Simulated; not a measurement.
Reactions of `OCCO[SiH3]`.

Isolated molecules relaxed with PBE0-D4/def2-TZVP; ΔE leaves out vibrations. CCSD(T)/CBS adds triple-zeta CCSD(T) − MP2 to the extrapolated MP2 energy (def2 sets, frozen cores). This one scheme is used for every species. DFT in def2-TZVPP. One conformer a species, not always the lowest.

| reaction | CCSD/CBS(def2) (kJ/mol) | ωB97X-V (kJ/mol) |
| --- | --- | --- |
| `OCCO[SiH3]` + CH₃SH → `CS[SiH3]` + `OCCO` | 36 | 34 |
| `OCCO[SiH3]` + `O[SiH3]` → `OCO[SiH3]` + `CO[SiH3]` | 44 | 38 |
| `OCCO[SiH3]` + `CC(O)F` → `CC(F)OCO` + `CO[SiH3]` | 27 | 21 |
| `OCCO[SiH3]` + H–F → `FCO[SiH3]` + CH₃OH | 41 | 28 |
| `OCCO[SiH3]` + H₂ → `CCO` + `O[SiH3]` | -100 | -91 |
| `OCCO[SiH3]` + `N[SiH3]` → `OCCN[SiH3]` + `O[SiH3]` | -8 | -5 |
| `OCCO[SiH3]` + `N[SiH2]S` → `N[SiH2]S[SiH3]` + `OCCO` | 28 | 26 |
| `OCCO[SiH3]` + H₂S → `[SiH3]OCS` + CH₃OH | 38 | 37 |
| `OCCO[SiH3]` + `BOCO` → `BOCO[SiH3]` + `OCCO` | 6 | 6 |
| `OCCO[SiH3]` + `C[NH][AlH][SH]` → `[SiH3]C[NH][AlH][SH]` + `OCCO` | 105 | 102 |

Problem. Give the CCSD(T)/CBS values in the same order. (Estimate.)

Solution. The program gave: 33, 45, 26, 43, -96, -8, 24, 37, 6, 102 kJ/mol.

Largest T1 diagnostic: 0.013, for `BOCO[SiH3]`.

Wall times of runs on species here: PBE0-D4/def2-TZVP vibrational analysis (19 runs), 0.15 s to 5.3 min each. They ran on 2 to 4 threads of various Arm Neoverse and Intel Xeon processors (where recorded). Some shared hosts; development build.
